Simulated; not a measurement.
A set of 12 reactions (silylene loss), with CCSD(T)/CBS values in kJ/mol:

```csv
reaction,ΔE
`OC(F)[SiH2][SiH3]` → `OC(F)[SiH3]` + `[SiH2]`,237.7
`[AlH2][SiH]([SiH3])Cl` → `[AlH2][SiH2]Cl` + `[SiH2]`,244.8
`[SiH3][O][GaH][SH]` → `[OH][GaH][SH]` + `[SiH2]`,338.7
`[SiH3][SiH2][SnH3]` → `[SiH3][SnH3]` + `[SiH2]`,246.3
`[SiH3]/N=C\[SeH]` → `N=C[SeH]` + `[SiH2]`,281.0
`[F][SnH]([F])[O][SiH3]` → `[OH][SnH]([F])[F]` + `[SiH2]`,336.2
`[CH3][Al]([OH])[O][SiH3]` → `[CH3][Al]([OH])[OH]` + `[SiH2]`,346.7
`F[Si]O[SiH3]` → `O[Si]F` + `[SiH2]`,333.3
`[SiH3]O[CH2][AlH][Cl]` → `O[CH2][AlH][Cl]` + `[SiH2]`,332.8
`[F][GeH]([F])[O][SiH3]` → `[OH][GeH]([F])[F]` + `[SiH2]`,333.6
`[SiH3][N]1[CH2][AlH]1` → `[CH2]1[NH][AlH]1` + `[SiH2]`,306.5
`OC(=[Se])O[SiH3]` → `OC(O)=[Se]` + `[SiH2]`,321.0
```

Gas-phase electronic energies from the program, PBE0-D4/def2-TZVP geometries. CCSD(T)/CBS adds triple-zeta CCSD(T) − MP2 to the extrapolated MP2 energy (def2 sets, frozen cores). This one scheme is used for every species. Functionals use def2-TZVPP. B3LYP here is the variant with VWN-RPA as its local correlation; programs differ in this. def2 core potentials past Kr. For Ga, Ge, Se, Sn outer-core shells are correlated without core-valence functions, which leaves a few kJ/mol of doubt a bond. Scalar relativity is left out up to krypton. One conformer a species, not always the lowest.

**Question.** Give the mean, mean absolute and largest difference (level minus CCSD(T)/CBS, kJ/mol) for: r2SCAN-D4, PBE0-D4, B3LYP-D4, ωB97X-V, B2PLYP, PBE, r2SCAN, PBE0, HF/def2-TZVPP, MP2/def2-TZVPP, SCS-MP2/def2-TZVPP, CCSD/def2-TZVPP, MP2/def2-QZVPP, CCSD/CBS(def2). (Best estimate.)

**Answer.** The calculation gave: 
| level | mean | mean absolute | largest |
| --- | --- | --- | --- |
| r2SCAN-D4 | 19.3 | 19.3 | 25.0 |
| PBE0-D4 | 7.5 | 7.7 | 20.8 |
| B3LYP-D4 | -3.8 | 3.9 | -7.1 |
| ωB97X-V | 8.4 | 8.4 | 11.7 |
| B2PLYP | -4.4 | 4.4 | -8.6 |
| PBE | -11.2 | 14.5 | -23.1 |
| r2SCAN | 17.1 | 17.1 | 22.7 |
| PBE0 | 0.1 | 6.3 | 13.4 |
| HF/def2-TZVPP | -11.8 | 13.0 | -30.2 |
| MP2/def2-TZVPP | 13.5 | 13.5 | 18.0 |
| SCS-MP2/def2-TZVPP | 3.2 | 6.1 | 8.1 |
| CCSD/def2-TZVPP | -10.5 | 10.5 | -14.3 |
| MP2/def2-QZVPP | 18.0 | 18.0 | 21.7 |
| CCSD/CBS(def2) | -3.8 | 3.8 | -6.1 |

The largest T1 diagnostic in the set is 0.016, for `OC(=[Se])O[SiH3]` (customary mark 0.02).

CCSD(T)/CBS is a level of theory with its own doubt, and the functionals carry their triple-zeta basis error, so these figures describe this set and don't rank the functionals.

Wall times of runs on species here (3 to 12 atoms): PBE0-D4/def2-TZVPP single point (25 runs), 0.25 to 6.5 s each on 2 to 4 threads; r2SCAN-D4/def2-TZVPP single point (25 runs), 0.55 to 9.5 s each on 2 to 4 threads; CCSD(T)/def2-QZVPP single point (3 runs), 2.1 to 21 s each on 2 threads, plus one NVIDIA H100 GPU for 2 of the runs; MP2/def2-QZVPP single point (22 runs), 7.5 to 86 s each on 2 to 4 threads; PBE0-D4/def2-TZVP relaxation (25 runs), 1.3 s to 3.1 min each on 2 to 4 threads, plus one NVIDIA H100 GPU for one of the runs; PBE0-D4/def2-TZVP vibrational analysis (20 runs), 0.9 s to 4.3 min each on 2 to 4 threads, plus one NVIDIA H100 GPU for one of the runs. They ran on various AMD EPYC, Arm Neoverse and Intel Xeon processors (where recorded). Some hosts and some GPUs were shared, and the program was a development build.
